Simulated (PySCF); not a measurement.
Isomers of C2H6BN. All species are isolated molecules in the gas phase. One relaxed conformer stands for each flexible species; it need not be the lowest. Strings in code marks are SMILES.

The LUMO from two functionals at the same geometries (B3LYP-D3(BJ)/def2-TZVP), both in PySCF: PBE-D3(BJ)/def2-TZVP and B3LYP-D3(BJ)/def2-TZVP. B3LYP has the VWN-RPA correlation part, as in Gaussian. 

```csv
species,B3LYP-D3(BJ)/def2-TZVP (eV)
`N(C)/C=B/[H]`,-1.68
`C=CBN` (C–C–B–N torsion 180°),-0.89
`C/N=C/B`,-2.01
`B/C=C\N`,-1.46
```

Q: What does PBE-D3(BJ)/def2-TZVP give for each?

A: 
- `N(C)/C=B/[H]`: -2.48
- `C=CBN` (C–C–B–N torsion 180°): -1.65
- `C/N=C/B`: -2.84
- `B/C=C\N`: -2.16
Over these rows, drawn at random from the members with no instability flagged (it was tested for open shells, ions and some series alone), PBE minus B3LYP-D3(BJ): mean -0.78 eV, from -0.83 eV to -0.71 eV.
